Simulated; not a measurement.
Reactions of CH$_{8}$B$_{2}$SSi, SMILES `CB([SiH3])BS`.

Calculated with an electronic-structure code (gas phase, PBE0-D4/def2-TZVP geometries, no zero-point term in ΔE). CBS: MP2 limit from def2 TZ/QZ plus the TZ coupled-cluster correction, frozen cores. This one scheme is used for every species. Functionals use def2-TZVPP. B3LYP here is the variant with VWN-RPA as its local correlation; programs differ in this. For Se outer-core shells are correlated without core-valence functions, which leaves a few kJ/mol of doubt a bond. Scalar relativity is left out up to krypton. One conformer a species, not always the lowest. Close contacts that the SMILES don't draw, and that count in the energies: Cl···B 2.32 Å in `CB([SiH3])CCl`.

```json
{"reaction": "`CB([SiH3])BS` + NH₃ → `NBS` + `CB[SiH3]`", "CCSD(T)/CBS(def2) (eV)": "-1.11"}
{"reaction": "`CB([SiH3])BS` + `OBCl` → `CB([SiH3])BCl` + `OBS`", "CCSD(T)/CBS(def2) (eV)": "0.31"}
{"reaction": "`CB([SiH3])BS` + `Cl[SiH2][SeH]` → `CB([SiH3])Cl` + `SB[SiH2][SeH]`", "CCSD(T)/CBS(def2) (eV)": "-0.03"}
{"reaction": "`CB([SiH3])BS` + `C=N` → `C=NB(C)[SiH3]` + `BS`", "CCSD(T)/CBS(def2) (eV)": "-1.26"}
{"reaction": "`CB([SiH3])BS` + `CBBO` → `CBB(C)[SiH3]` + `OBBS`", "CCSD(T)/CBS(def2) (eV)": "?"}
{"reaction": "`CB([SiH3])BS` + `C=CCCC` → `C=CB(C)[SiH3]` + `CCCBS`", "CCSD(T)/CBS(def2) (eV)": "-0.52"}
{"reaction": "`CB([SiH3])BS` + `CCC(C)(C)C` → `CBB(C)[SiH3]` + `CC(C)(C)CS`", "CCSD(T)/CBS(def2) (eV)": "?"}
{"reaction": "`CB([SiH3])BS` + `CBCl` → `CBS` + `CB([SiH3])BCl`", "CCSD(T)/CBS(def2) (eV)": "0.10"}
{"reaction": "`CB([SiH3])BS` + `CCl` → `CB([SiH3])CCl` + `BS`", "CCSD(T)/CBS(def2) (eV)": "-0.13"}
{"reaction": "`CB([SiH3])BS` + `N[SiH3]` → `[SiH3]NBS` + `CB[SiH3]`", "CCSD(T)/CBS(def2) (eV)": "?"}
```

(1) Fill in the missing values. (Estimate.)

Largest T1 diagnostic: 0.016, for `OBBS`.

Answers

(1) Computed: `CB([SiH3])BS` + `CBBO` → `CBB(C)[SiH3]` + `OBBS`: -0.08 eV; `CB([SiH3])BS` + `CCC(C)(C)C` → `CBB(C)[SiH3]` + `CC(C)(C)CS`: +1.01 eV; `CB([SiH3])BS` + `N[SiH3]` → `[SiH3]NBS` + `CB[SiH3]`: -1.14 eV.

Wall-clock times of runs on species here (4 to 20 atoms): PBE0-D4/def2-TZVPP single point (27 runs), 0.46 to 15 s each on 2 to 4 threads, plus one NVIDIA H100 GPU for 2 of the runs; PBE0-D4/def2-TZVP relaxation (27 runs), 2.4 s to 4.2 min each on 2 to 4 threads, plus one NVIDIA H100 GPU for 3 of the runs; CCSD(T)/def2-TZVPP single point (27 runs), 1.5 s to 17 min each on 2 to 4 threads, plus one NVIDIA H100 GPU for 3 of the runs; PBE0-D4/def2-TZVP vibrational analysis (17 runs), 7.5 s to 7.9 min each on 2 to 4 threads. They ran on various AMD EPYC, Arm Neoverse and Intel Xeon processors (where recorded). Some hosts and some GPUs were shared, and the program was a development build.
